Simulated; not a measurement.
The numbers below are computed, except where a source is named.
The plutonium ion Pu+, 93 electrons, occupied as [Rn] 5f6 7p1 (not the ground configuration). Code: a radial shooting solver on a logarithmic mesh with Libxc functionals. Model: scalar-relativistic Kohn-Sham, SOGGA, spin-polarised, spherical densities, point nucleus; open shells are filled with parallel spins first (spin-orbit coupling, left out, can overturn this in heavy ions).

Normalised radial functions P(r) = r R(r), r in bohr:

```
   r/bohr * 6p down, o 7p up (the largest magnitude, 0.883, reaches the edge; | marks zero, & curves that meet)
0.0008689                             &
 0.001028                             &
 0.001206                             &
 0.001427                             &
 0.001674                             &
 0.001965                             &
 0.002324                             &
 0.002728                             &
 0.003227                             &
 0.003787                             o*
 0.004479                             o*
 0.005257                             o*
 0.006169                             o*
 0.007297                             o*
 0.008563                             |o*
  0.01013                             |o*
  0.01189                             |o *
  0.01406                             |o *
   0.0165                             |o  *
  0.01937                             |o  *
  0.02291                             |o   *
  0.02688                             | o  *
   0.0318                             | o  *
  0.03732                             |o  *
  0.04415                             |o *
   0.0518                             o*
  0.06079                            *o
  0.07191                          * o|
  0.08439                        *  o |
  0.09983                      *    o |
   0.1172                       *   o |
   0.1386                         *  o|
   0.1626                             &
   0.1908                             |o  *
   0.2258                             |  o    *
   0.2649                             |  o     *
   0.3134                             | o    *
   0.3678                             o*
   0.4351                      *    o |
   0.5105                 *       o   |
   0.5991               *         o   |
   0.7087                   *      o  |
   0.8317                            *o
   0.9839                             |  o      *
    1.155                             |     o            *
    1.366                             |      o                 *
    1.603                             |     o                    *
    1.881                             |  o                     *
    2.225                            o|                   *
    2.611                       o     |             *
    3.089                  o          |       *
    3.625               o             |    *
    4.288             o               | *
    5.032             o               |*
    5.905                o            *
    6.985                    o        *
    8.197                       o     *
    9.696                          o  *
    11.38                            o*
    13.46                             &
     15.8                             &
```

6p down: eigenvalue -28.277 eV, 4 radial nodes at r = 0.0578, 0.164, 0.377, 0.851 bohr, <r> = 1.79 bohr, 90 % of the charge inside 2.59 bohr. 7p up: eigenvalue -6.086 eV, 5 radial nodes at r = 0.0578, 0.164, 0.375, 0.834, 2.12 bohr, <r> = 4.99 bohr, 90 % of the charge inside 7.14 bohr.

Time and hardware: the run behind this needed 0.5 s on one thread (processor not recorded).
